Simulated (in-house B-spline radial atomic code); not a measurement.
Successive ionisation energies of neptunium; each step leads to the configuration of the next row (after the last: [Kr] 4d10 4f14 5s2 5p1). Dirac energy differences include first-order Breit, QED and recoil terms. NIST's values go from ground level to ground level; the uncertainty of those that are theory runs from under 0.1 % in few-electron ions to several per cent in heavy many-electron ones. Computed with a radial B-spline atomic code at the basis-set limit: Dirac-Hartree-Fock, average of the configuration, finite nuclei.

```tsv
ion	configuration	ionisation energy (eV)	tabulated value (eV)	tabulated kind	computed minus tabulated (eV)	highest orbital	largest mean radius (bohr)
Np17+	[Xe] 4f14 5d8	414.2	408	tabulated theory	6.2	5d5/2	0.80897
Np18+	[Xe] 4f14 5d7	442.1	438	tabulated theory	4.1	5d5/2	0.80034
Np19+	[Xe] 4f14 5d6	470.5	466	tabulated theory	4.5	5d5/2	0.79201
Np20+	[Xe] 4f14 5d5	499.3	495	tabulated theory	4.3	5d5/2	0.78394
Np21+	[Xe] 4f14 5d4	528.6	535	tabulated theory	-6.4	5d5/2	0.77613
Np22+	[Xe] 4f14 5d3	558.2	565	tabulated theory	-6.8	5d5/2	0.76855
Np23+	[Xe] 4f14 5d2	588.3	596	tabulated theory	-7.7	5d5/2	0.76119
Np24+	[Xe] 4f14 5d1	618.8	626	tabulated theory	-7.2	5d5/2	0.75404
Np25+	[Xe] 4f14	?	?	tabulated theory	?	?	?
Np26+	[Kr] 4d10 4f14 5s2 5p5	819.2	810	tabulated theory	9.2	5p3/2	0.68854
Np27+	[Kr] 4d10 4f14 5s2 5p4	?	?	tabulated theory	?	?	?
Np28+	[Kr] 4d10 4f14 5s2 5p3	?	?	tabulated theory	?	?	?
Np29+	[Kr] 4d10 4f14 5s2 5p2	921.7	980	tabulated theory	-58.3	5p3/2	0.67427
```

Fill in the row of Np25+.

ionisation energy (eV): 785.8; tabulated value (eV): 770; computed minus tabulated (eV): 15.8; highest orbital: 5p3/2; largest mean radius (bohr): 0.69398.

Fill in the row of Np27+.

ionisation energy (eV): 853.1; tabulated value (eV): 850; computed minus tabulated (eV): 3.1; highest orbital: 5p3/2; largest mean radius (bohr): 0.68368.

Fill in the row of Np28+.

ionisation energy (eV): 887.2; tabulated value (eV): 880; computed minus tabulated (eV): 7.2; highest orbital: 5p3/2; largest mean radius (bohr): 0.67892.

Where a p, d or f electron is removed, the computed value is a mean over both j, so part of the spin-orbit splitting enters the gap to the tabulated one, beside averaging over terms, missing correlation and the tabulated value's own uncertainty.

Timing: 14 timed runs behind this took 0.84 to 2.4 s of wall time each (median 1.2 s), on one thread (processor not recorded).
